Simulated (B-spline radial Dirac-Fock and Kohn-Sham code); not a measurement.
## How the levels of hassium move as electrons are removed

Calculated with an atomic code on a B-spline grid, using relaxed Dirac-Fock hole states (ΔSCF) with Breit and QED corrections and a finite nucleus. Each ion is free and in its tabulated ground configuration. No correlation.

Reference: Hs⁸⁺, [Rn] 5f14, with L1 34882.7 eV, L2 33825.1 eV, N7 952.9 eV, O2 675.4 eV, O3 513.2 eV, Kα1 (K-L3) 148041.1 eV, Kβ1 (K-M3) 166331.6 eV, Lℓ (L3-M1) 15694.4 eV. Shifts from it, in eV (a dash: the subshell is empty, belongs to an open shell averaged over j, or its hole state is left out as unreliable):

| ion | configuration | L1 | L2 | N7 | O2 | O3 | Kα1 | Kβ1 | Lℓ |
| --- | --- | --- | --- | --- | --- | --- | --- | --- | --- |
| Hs³⁰⁺ | [Xe] 4f14 5d10 | +759.8 | +759.1 | +733.4 | +684.8 | +664.6 | -1.02 | +1.23 | +0.17 |
| Hs³¹⁺ | [Xe] 4f14 5d9 | +811.8 | +811.2 | +780.1 | +725.1 | +702.8 | -0.81 | +3.77 | +2.15 |
| Hs³²⁺ | [Xe] 4f14 5d8 | +864.6 | +864.2 | +827.3 | +765.8 | +741.5 | -0.58 | +6.43 | +4.21 |
| Hs³³⁺ | [Xe] 4f14 5d7 | +918.1 | +917.9 | +875.2 | +806.9 | +780.5 | -0.32 | +9.20 | +6.35 |

Over this range L1 (2s) moves by +918.1 eV and Kα1 by -0.3 eV: a line is a difference of two levels that shift in the same direction.
